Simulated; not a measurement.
Values are calculated unless marked as measured or tabulated.
Ionisation of neutral protactinium, [Rn] 5f2 6d1 7s2, to [Rn] 5f2 7s2 as the strength of local exchange is varied. Level of theory: scalar-relativistic Kohn-Sham, Slater X-alpha exchange (alpha = 2/3 is LDA exchange), no correlation, spin-polarised, spherical densities, point nucleus; open shells are filled with parallel spins first (spin-orbit coupling, left out, can overturn this in heavy ions) (a radial shooting solver on a logarithmic mesh with Libxc functionals).

[
 {"alpha": "0.662", "E(Pa) (hartree)": "-27179.5661", "exchange (hartree)": "-436.3320", "IE (eV)": "4.838", "-e of the level emptied (eV)": "1.977 (6d)", "<r> of it (bohr)": "3.345"},
 {"alpha": "0.667", "E(Pa) (hartree)": "-27182.8876", "exchange (hartree)": "-439.6823", "IE (eV)": "4.876", "-e of the level emptied (eV)": "2.009 (6d)", "<r> of it (bohr)": "3.336"},
 {"alpha": "0.707", "E(Pa) (hartree)": "-27209.4746", "exchange (hartree)": "-466.5138", "IE (eV)": "5.188", "-e of the level emptied (eV)": "2.271 (6d)", "<r> of it (bohr)": "3.269"},
 {"alpha": "0.712", "E(Pa) (hartree)": "-27212.7998", "exchange (hartree)": "-469.8714", "IE (eV)": "5.228", "-e of the level emptied (eV)": "2.304 (6d)", "<r> of it (bohr)": "3.261"},
 {"alpha": "0.79", "E(Pa) (hartree)": "-27264.7270", "exchange (hartree)": "-522.3544", "IE (eV)": "5.866", "-e of the level emptied (eV)": "2.852 (6d)", "<r> of it (bohr)": "3.143"},
 {"alpha": "0.892", "E(Pa) (hartree)": "-27332.7832", "exchange (hartree)": "-591.2828", "IE (eV)": "6.754", "-e of the level emptied (eV)": "3.632 (6d)", "<r> of it (bohr)": "3.008"}
]

NIST Atomic Spectra Database: 5.9 +/- 0.12 eV (semi-empirical). The Delta-SCF value meets it near alpha = 0.79. Open shells are spherical and high-spin; term and fine-structure splittings are not resolved. Spin-orbit splitting is averaged out at the scalar-relativistic level.

Timing: 12 timed runs behind this took 0.42 to 0.46 s of wall time each (median 0.44 s), on one thread (processor not recorded).
